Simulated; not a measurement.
Ac3+, 86 electrons, occupied as [Rn]. All-electron calculation, scalar-relativistic Kohn-Sham, exchange-only PBE, spin-unpolarised, spherical densities, finite nucleus; Fermi nuclear charge, rms radius 5.6697 fm. Program: a radial shooting solver on a logarithmic mesh with Libxc functionals.

Radial electron density D(r) = 4 pi r^2 rho(r):

| r (bohr) | D(r) (e/bohr) |
|---|---|
| 0.0008766 | 15.52 |
| 0.001179 | 23.10 |
| 0.001584 | 33.70 |
| 0.00213 | 47.92 |
| 0.002864 | 65.82 |
| 0.003851 | 86.37 |
| 0.005136 | 106.2 |
| 0.006905 | 121.8 |
| 0.009284 | 127.3 |
| 0.01248 | 121.5 |
| 0.01678 | 112.8 |
| 0.02256 | 118.0 |
| 0.03033 | 145.1 |
| 0.04046 | 171.1 |
| 0.05439 | 163.4 |
| 0.07313 | 138.0 |
| 0.09832 | 149.9 |
| 0.1322 | 163.4 |
| 0.1777 | 118.6 |
| 0.2389 | 101.2 |
| 0.3187 | 116.4 |
| 0.4285 | 76.59 |
| 0.5761 | 40.41 |
| 0.7745 | 32.41 |
| 1.041 | 18.83 |
| 1.4 | 9.930 |
| 1.882 | 6.080 |
| 2.511 | 2.334 |
| 3.375 | 0.3882 |
| 4.538 | 0.02231 |
| 6.101 | 0.0003021 |

D(r) has 4 maxima, at r = 0.00914, 0.0442, 0.124, 0.309 bohr, and minima at 0.0182, 0.0786, 0.221 bohr, inside which lie 1.85, 10.90, 30.15 electrons.

The calculation behind this took 0.14 s on one thread (processor not recorded).
